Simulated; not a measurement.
All-electron atom: Ra2+ in [Rn]. All-electron calculation, scalar-relativistic Kohn-Sham, exchange-only LDA, spin-polarised, spherical densities, point nucleus. Program: a radial shooting solver on a logarithmic mesh with Libxc functionals.

Unscreened Slater integrals over Kohn-Sham orbitals (hartree). They are taken over the spin-up orbitals.

\begin{tabular}{lr}
integral & value \\ \hline
F0(6p,6p) & 0.43476 \\
F2(6p,6p) & 0.23739 \\
F0(6p,6s) & 0.47630 \\
G1(6p,6s) & 0.29638 \\
F0(6p,5d) & 0.53210 \\
F2(6p,5d) & 0.17466 \\
G1(6p,5d) & 0.055849 \\
G3(6p,5d) & 0.051607 \\
F0(6p,5p) & 0.54450 \\
F2(6p,5p) & 0.14522 \\
G0(6p,5p) & 0.024830 \\
G2(6p,5p) & 0.034021 \\
F0(6s,6s) & 0.53885 \\
F0(6s,5d) & 0.63526 \\
G2(6s,5d) & 0.11685 \\
F0(6s,5p) & 0.65591 \\
G1(6s,5p) & 0.055680 \\
F0(5d,5d) & 0.90265 \\
F2(5d,5d) & 0.47766 \\
F4(5d,5d) & 0.32361 \\
F0(5d,5p) & 0.98027 \\
F2(5d,5p) & 0.50845 \\
G1(5d,5p) & 0.63034 \\
G3(5d,5p) & 0.39607 \\
F0(5p,5p) & 1.0873 \\
F2(5p,5p) & 0.58686 \\
\end{tabular}

Timing: the calculation behind this took 0.32 s (wall time) on one thread (processor not recorded).
